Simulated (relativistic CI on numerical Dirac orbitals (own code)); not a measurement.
Energy levels of Cm XCI

Method of calculation: Dirac-Coulomb-Breit CI, orbitals from a KLI potential per configuration, model QED (radiative potential, 1s self-energy scaled to tabulated hydrogen-like ionisation energies), unscaled Slater integrals (own radial code, finite nucleus).

Configurations in the expansion (outside the closed core 1s2): 2s2.2p2, 2s.2p3, 2p4, 2s2.2p.3s, 2s2.2p.3p, 2p3.3s, 2s2.2p.3d, 2p3.3p, 2p3.3d, 2s.2p2.3s, 2s.2p2.3p, 2s.2p2.3d, 2s2.2p.4s, 2s2.2p.4p, 2s2.2p.4d, 2s2.2p.4f. Levels of other configurations are missing.

The lowest level is 2s2.2p2 3P_0, with 67 % of that term; Hund's rules for 2s2.2p2 give 3P with J = 0, in agreement.

```
No.      Configuration  Term  J   E (eV)    %  Landé g
  1            2s2.2p2    3P  0      0.0   67         
  2            2s2.2p2    3P  1   4937.4  100    1.445
  3            2s2.2p2    1D  2   4953.0   66    1.099
  4        2s.2p3(2P°)   3P°  2   5417.3   49    1.442
  5        2s.2p3(2P°)   1P°  1   5546.1   32    1.103
  6            2s2.2p2    3P  2   9950.3   66    1.268
  7            2s2.2p2    1S  0  10044.2   67         
  8        2s.2p3(4S°)   5S°  2  10321.9   51    1.522
  9        2s.2p3(2D°)   3D°  3  10367.6  100    1.261
 10        2s.2p3(2P°)   3P°  0  10476.6  100         
 11        2s.2p3(4S°)   3S°  1  10508.3   54    1.283
 12        2s.2p3(2D°)   1D°  2  10511.9   74    1.014
 13        2s.2p3(2P°)   3P°  1  10519.2   65    1.243
 14                2p4    3P  2  11019.1   67    1.273
 15                2p4    1S  0  11115.1   65         
 16        2s.2p3(2P°)   3P°  2  15424.5   50    1.419
 17        2s.2p3(2P°)   1P°  1  15552.5   34    1.119
 18                2p4    3P  1  15995.9  100    1.445
 19                2p4    1D  2  16011.7   67    1.094
 20          2s2.2p.3s   3P°  0  19784.2  100         
 21          2s2.2p.3s   3P°  1  19787.6   67    1.268
 22          2s2.2p.3p    3D  1  19918.1   74    0.601
 23          2s2.2p.3p    3P  0  20001.1   66         
 24  2s.2p2(3P)<4P>.3s    5P  1  20235.3   39    1.950
 25  2s.2p2(3P)<4P>.3s    3P  0  20298.6   67         
 26  2s.2p2(1S)<2S>.3p   3P°  1  20383.8   33    1.283
 27  2s.2p2(1S)<2S>.3p   3P°  0  20387.3   54         
 28                2p4    3P  0  21064.2   66         
 29          2s2.2p.3p    3D  2  21413.0   51    1.123
 30          2s2.2p.3p    3P  1  21414.7   49    1.489
 31          2s2.2p.3d   3F°  2  21499.7   75    0.722
 32          2s2.2p.3d   3D°  1  21528.6   50    0.822
 33          2s2.2p.3d   3P°  2  21846.6   30    1.345
 34          2s2.2p.3d   3F°  3  21860.7   45    1.075
 35  2s.2p2(3P)<4P>.3p   3D°  1  21876.9   29    1.147
 36  2s.2p2(1S)<2S>.3p   3P°  2  21878.3   23    1.394
 37  2s.2p2(1S)<2S>.3d    3D  1  21954.7   49    0.480
 38  2s.2p2(1S)<2S>.3d    3D  2  21959.5   30    1.069
 39  2s.2p2(1S)<2S>.3d    3D  3  22303.4   40    1.302
 40  2s.2p2(1S)<2S>.3d    3D  2  22325.5   27    1.042
 41          2s2.2p.3s   3P°  2  24822.0   99    1.443
 42          2s2.2p.3s   1P°  1  24835.5   66    1.096
 43          2s2.2p.3p    3P  1  24988.5   49    1.427
 44          2s2.2p.3p    3D  2  24988.5   48    1.114
 45  2s.2p2(3P)<4P>.3s    5P  2  25143.4   83    1.690
 46  2s.2p2(1D)<2D>.3s    3D  3  25184.7   65    1.380
 47  2s.2p2(3P)<4P>.3s    3P  1  25187.4   62    1.511
 48  2s.2p2(1D)<2D>.3s    3D  2  25227.0   37    1.168
 49  2s.2p2(3P)<4P>.3p   5P°  1  25285.6   39    1.822
 50  2s.2p2(3P)<4P>.3p   5D°  2  25296.8   44    1.288
 51  2s.2p2(1D)<2D>.3s    3D  1  25312.1   49    0.776
 52  2s.2p2(3P)<2P>.3s    3P  0  25313.4  100         
 53  2s.2p2(3P)<4P>.3p   3D°  3  25326.4   32    1.159
 54  2s.2p2(3P)<2P>.3s    3P  1  25328.2   75    1.515
 55  2s.2p2(1D)<2D>.3s    1D  2  25328.2   40    1.166
 56  2s.2p2(1D)<2D>.3p   3P°  2  25400.8   44    1.406
 57  2s.2p2(3P)<2P>.3p   3D°  1  25442.0   58    0.871
 58  2s.2p2(3P)<2P>.3p   3P°  0  25442.3   50         
 59  2s.2p2(1D)<2D>.3p   3F°  2  25443.1   43    0.890
 60  2s.2p2(3P)<2P>.3p   1P°  1  25528.3   29    1.108
 61        2p3(2P°).3s   3P°  2  25783.0   49    1.448
 62        2p3(2P°).3s   1P°  1  25797.5   32    1.102
 63        2p3(2P°).3p    3D  2  25914.6   25    1.115
 64        2p3(2P°).3p    3P  1  25915.3   32    1.434
 65          2s2.2p.3p    3D  3  26430.3   99    1.288
 66          2s2.2p.3p    1P  1  26431.8   55    1.293
 67          2s2.2p.3p    3P  2  26475.7   65    1.286
 68          2s2.2p.3p    1S  0  26515.3   66         
 69          2s2.2p.4s   3P°  0  26544.9   95         
 70          2s2.2p.4s   3P°  1  26546.5   65    1.270
```

Energies count from the lowest computed level; ° marks odd parity. Percentages are summed over parent terms; the parents shown are those of the largest component, closed shells are left out there, and <> holds an intermediate term.

The mean weight of the leading LS term, summed over parents, in these 70 levels is 58 %, and that of the leading jj configuration (from the same eigenvectors) 98 %, so jj coupling describes them better and the LS labels are nominal.

At this charge energies of transitions that change n are usually good to better than 1 %, and those within a shell (Δn = 0) to a few per cent.

LS names give the leading component of a level, which can be under half, so a name can repeat, a term be missing and a line seem to break the LS rules.

Run time: the run behind this took 1.5 s on one thread (processor not recorded).
